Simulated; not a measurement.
Am77+, configuration [Ar].

Method: scalar-relativistic Kohn-Sham, LB94 model potential, spin-polarised, spherical densities, finite nucleus; Fermi nuclear charge, rms radius 5.9048 fm; computed with a radial shooting solver on a logarithmic mesh with Libxc functionals.

Energy parts (eV):
part                   energy
kinetic             777951.35
electron-nucleus  -1451199.50
Hartree              55539.84
(The LB94 potential has no energy functional, so no total or exchange-correlation energy is given.)

Orbitals (lengths in bohr, moments of r in powers of bohr; <r^-3> diverges for s and p1/2):
orbital  occ.  eigenvalue (eV)       <r^4>  <r^-3>  <1/r>
1s          2        -132658.8   1.639e-07       -  130.1
2s          2        -30567.18  0.00002125       -  30.92
2p          6        -26337.19  0.00001964   55660  25.39
3s          2        -12006.24   0.0006148       -  12.05
3p          6        -10801.64   0.0006968   15770  10.50
3d          0        -9990.506   0.0004776    1765  9.742
4s          0        -6324.880    0.007096       -  6.256

The highest occupied level is 3p at -10801.6 eV. Summed over all electrons, <r^2> = 0.1955 bohr^2, which gives a Langevin (diamagnetic) susceptibility term of -0.155 x 10^-6 cm^3/mol.

Run time: the calculation behind this took 0.17 s of wall time on one thread (processor not recorded).
